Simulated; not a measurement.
Question: Cn I, 112 electrons, occupied as [Rn] 5f14 6d10 7p2 (a chosen configuration; the ground configuration is not known). All-electron calculation, non-relativistic Kohn-Sham, PBE, spin-unpolarised, spherical densities, point nucleus; relativity is left out, which matters for an element this heavy. Program: a radial shooting solver on a logarithmic mesh with Libxc functionals. Some entries of the table are withheld. Estimate them.

orbital  occ.  eigenvalue (eV)  <1/r> (bohr^-1)
1s          2        -151140.0            111.4
2s          2        -27288.33            26.64
2p          6        -26571.80            26.70
3s          2        -7351.650            10.68
3p          6        -6985.580            10.65
3d         10        -6301.067            10.63
4s          2        -2072.642              (1)
4p          6        -1892.064            4.962
4d         10        -1552.425            4.839
4f         14        -1073.577              (2)
5s          2        -506.0168            2.483
5p          6              (3)            2.401
5d         10        -282.9343            2.228
5f         14         -98.5806            1.897
6s          2         -81.3473            1.122
6p          6              (4)            1.026
6d         10         -14.9251           0.7829
7p          2          -2.6420              (5)

Answer: 
(1) 4s <1/r> (bohr^-1): 5.026
(2) 4f <1/r> (bohr^-1): 4.663
(3) 5p eigenvalue (eV): -426.8832
(4) 6p eigenvalue (eV): -55.2859
(5) 7p <1/r> (bohr^-1): 0.2844

Timing: the run behind this took 0.14 s on one thread (processor not recorded).
